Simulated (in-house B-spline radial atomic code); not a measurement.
**Ionising the francium ion Fr⁷²⁺ with different functionals**

Computed with an all-electron radial atomic-structure program (B-spline basis): scalar-relativistic (spin-free X2C) Hamiltonian, Fermi nucleus of rms radius 5.6951 fm, spin-polarised at highest spin, spherical fractional occupations for the functionals. The ionisation energy is the difference of two self-consistent energies, [Ne] 3s2 3p3 → [Ne] 3s2 3p2, without Breit or QED terms; ε is the level of the shell that loses the electron (its least bound occupied spin orbital). There is no spin-orbit coupling in this Hamiltonian.

Hybrids are left out here: with spherical fractional occupations of an open shell their exact exchange keeps a self-interaction that integer-occupation calculations don't have.

```csv
method,rung,ΔSCF (eV),-ε(3p) (eV)
LDA PW92,LDA,9217.2,9140.9
AM05,GGA,9217.4,9141.3
PW91,GGA,9221.0,9145.1
revTPSS,meta-GGA,9220.7,9145.3
r2SCAN,meta-GGA,9225.6,9151.8
```

How do they compare with the NIST value?

NIST lists 8950 eV ± 70 (tabulated theory, ground level to ground level). Errors run from +267.2 to +275.6 eV. The correlated functionals all miss on the same side by more than they spread, so the cause is common to them (spin-orbit coupling, Breit-QED terms, multiplet and fine-structure energies, or a listed next ion that isn't the cheapest removal here) and closeness doesn't rank the functionals.

Cost: 5 timed runs behind this took 0.14 to 0.31 s of wall time each (median 0.25 s), on one thread (processor not recorded).
